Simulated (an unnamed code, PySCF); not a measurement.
Gas-phase reaction in SMILES: C=CCC(C)(C)C → [CH3] (CH3) + C=CC[C](C)C (the C-C bond at the site shown breaks; other sites are not compared here)
Each molecule is optimised on its own at B3LYP-D3(BJ)/def2-TZVP (unnamed code), one conformer each, not searched for the lowest. Frequencies are from the unnamed code or PySCF.

Wanted: bond dissociation energy (enthalpy at 298 K, with B3LYP-D3(BJ) rigid-rotor harmonic-oscillator terms), in kcal/mol. Cores are frozen in the correlated levels unless marked. Open shells are spin-unrestricted. No spin-orbit coupling. Non-relativistic unless marked X2C. Basis-set limits of correlation are two-point, X^-3; Hartree-Fock from the larger set. The bracket is a focal-point correction in the basis named.

```json
[
 {"level": "PBE0-D3(BJ)/def2-TZVPD", "program": "unnamed code + dftd3", "bond dissociation energy (kcal/mol)": "82.4"},
 {"level": "r2SCANh-D4/def2-TZVPD", "program": "unnamed code + dftd4", "bond dissociation energy (kcal/mol)": "76.5"},
 {"level": "CAM-B3LYP-D3(BJ)/def2-TZVPD", "program": "unnamed code + dftd3", "bond dissociation energy (kcal/mol)": "…"},
 {"level": "wB97M-V/def2-TZVPD", "program": "unnamed code", "bond dissociation energy (kcal/mol)": "87.0"},
 {"level": "X2C-CCSD(T)/cc-pVTZ-DK", "program": "unnamed code", "bond dissociation energy (kcal/mol)": "…"},
 {"level": "RI-MP2/CBS(cc-pVTZ,cc-pVQZ)+[CCSD(T)-MP2]/cc-pVTZ", "program": "unnamed code", "bond dissociation energy (kcal/mol)": "…"}
]
```

Question: What belongs in the gaps?

Answer: 
- CAM-B3LYP-D3(BJ)/def2-TZVPD, bond dissociation energy (kcal/mol): 81.3
- X2C-CCSD(T)/cc-pVTZ-DK, bond dissociation energy (kcal/mol): 86.4
- RI-MP2/CBS(cc-pVTZ,cc-pVQZ)+[CCSD(T)-MP2]/cc-pVTZ, bond dissociation energy (kcal/mol): 88.1
